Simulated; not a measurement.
Species: F I. Configuration: [He] 2s2 2p5.

Calculated with a radial shooting solver on a logarithmic mesh with Libxc functionals: scalar-relativistic Kohn-Sham, SOGGA, spin-polarised, spherical densities, point nucleus; open shells are filled with parallel spins first.

Energy parts (Ry):
part                      energy
total                 -198.80597
kinetic                198.64143
electron-nucleus      -476.95870
Hartree                 99.23033
exchange-correlation   -19.71903

Orbitals (lengths in bohr, moments of r in powers of bohr; r(max) is where P^2 peaks):
\begin{tabular}{lrrrr}
orbital & occ. & eigenvalue (Ry) & r(max) & <1/r> \\ \hline
1s up & 1 & -48.59919 & 0.1146 & 8.611 \\
1s down & 1 & -48.54375 & 0.1145 & 8.618 \\
2s up & 1 & -2.23462 & 0.7642 & 1.464 \\
2s down & 1 & -2.10860 & 0.7682 & 1.448 \\
2p up & 3 & -0.85929 & 0.7036 & 1.283 \\
2p down & 2 & -0.73718 & 0.7131 & 1.253 \\
\end{tabular}

The highest occupied level is 2p down at -10.030 eV. For comparison, the ionisation energy in NIST's Atomic Spectra Database is 17.423 eV (measured). In exact Kohn-Sham theory the highest level is minus the ionisation energy, but local and semilocal functionals leave it too shallow, through self-interaction and a potential that decays too fast; potentials with the right tail come closer. Summed over all electrons, <r^2> = 10.73 bohr^2, which gives a Langevin (diamagnetic) susceptibility term of -8.5 x 10^-6 cm^3/mol. The density falls to 0.001 e/bohr^3 at r = 3.12 bohr.

The calculation behind this took 0.14 s of wall time on one thread (processor not recorded).
